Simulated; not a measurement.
Minus the highest occupied eigenvalue as an estimate of the ionisation energy, Mn to Mn19+. The LB94 potential has the -1/r tail that LDA and GGA lack but no energy functional. Calculated with a radial shooting solver on a logarithmic mesh with Libxc functionals: Dirac Kohn-Sham, LB94 model potential, spin-unpolarised, spherical densities, finite nucleus; open shells fill j = l - 1/2 first; Fermi nuclear charge, rms radius 3.7057 fm.

species	configuration	HOMO	-e(HOMO) (eV)	<r> (bohr)	IE, NIST (eV)	kind
Mn	[Ar] 3d5 4s2	4s1/2	8.844	2.93	7.434	exp.
Mn+	[Ar] 3d5 4s1	4s1/2	16.823	2.65	15.640	exp.
Mn2+	[Ar] 3d5	3d5/2	32.696	1.13	33.67	exp.
Mn3+	[Ar] 3d4	3d3/2	50.797	1.03	51.2	semi-emp.
Mn4+	[Ar] 3d3	3d3/2	71.156	0.960	72.4	semi-emp.
Mn5+	[Ar] 3d2	3d3/2	93.651	0.902	95.60	exp.
Mn6+	[Ar] 3d1	3d3/2	118.13	0.854	119.20	exp.
Mn7+	[Ar]	3p3/2	193.57	0.817	195.5	semi-emp.
Mn8+	[Ne] 3s2 3p5	3p3/2	220.96	0.798	221.9	semi-emp.
Mn9+	[Ne] 3s2 3p4	3p3/2	249.34	0.779	248.6	semi-emp.
Mn10+	[Ne] 3s2 3p3	3p3/2	278.68	0.761	286.1	semi-emp.
Mn11+	[Ne] 3s2 3p2	3p1/2	310.99	0.739	314	semi-emp.
Mn12+	[Ne] 3s2 3p1	3p1/2	342.40	0.723	344	semi-emp.
Mn13+	[Ne] 3s2	3s1/2	405.50	0.717	403.0	semi-emp.
Mn14+	[Ne] 3s1	3s1/2	438.18	0.703	435.17	semi-emp.
Mn15+	[Ne]	2p3/2	1119.8	0.243	1134	semi-emp.
Mn16+	[He] 2s2 2p5	2p3/2	1213.4	0.238	1224	semi-emp.
Mn17+	[He] 2s2 2p4	2p3/2	1309.7	0.233	1320	semi-emp.
Mn18+	[He] 2s2 2p3	2p3/2	1408.4	0.229	1431	semi-emp.
Mn19+	[He] 2s2 2p2	2p1/2	1522.7	0.222	1537	semi-emp.

Reference values: NIST Atomic Spectra Database (exp. = measured, semi-emp. = semi-empirical, theory = theoretical value adopted there). Spin polarisation and multiplet splitting are left out.

Beside tabulated values, note that spin-unpolarised runs miss the spin-polarisation part of the exchange energy of open shells.

Timing: 20 timed runs behind this took 0.04 to 3.5 s of wall time each (median 0.06 s), on one thread (processor not recorded).
